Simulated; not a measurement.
`[GeH3][SiH]1CO1` + `[SiH3][NH][AlH][Cl]` → `[Cl][AlH][SiH]1CO1` + `[SiH3][NH][GeH3]`  (redistribution)

Computed with an electronic-structure code on PBE0-D4/def2-TZVP structures; ΔE is electronic, products minus reactants. CCSD(T)/CBS adds triple-zeta CCSD(T) − MP2 to the extrapolated MP2 energy (def2 sets, frozen cores). Functionals use def2-TZVPP. For Ge outer-core shells are correlated without core-valence functions, which leaves a few kJ/mol of doubt a bond. Scalar relativity is left out up to krypton. One conformer a species, not always the lowest.

(1) Is it downhill or uphill in electronic energy at CCSD(T)/CBS, and by how much? (An estimate is asked.)

(2) What do these levels give: r2SCAN-D4, PBE0-D4, ωB97X-V, ωB97M-V, MP2/def2-TZVPP, HF/CBS(def2)? (An estimate is asked.)

Largest T1 diagnostic among the species: 0.015.

## Answers

(1) The calculation gave: Uphill: ΔE = +1.16 eV.

(2) Computed: r2SCAN-D4 1.19, PBE0-D4 1.11, ωB97X-V 1.13, ωB97M-V 1.20, MP2/def2-TZVPP 1.17, HF/CBS(def2) 1.11 eV.

Wall times of runs on species here: PBE0-D4/def2-TZVP vibrational analysis (3 runs), 2.2 to 3.2 min each. They ran on 2 to 4 threads of Arm Neoverse V1 (where recorded). Some shared hosts; development build.
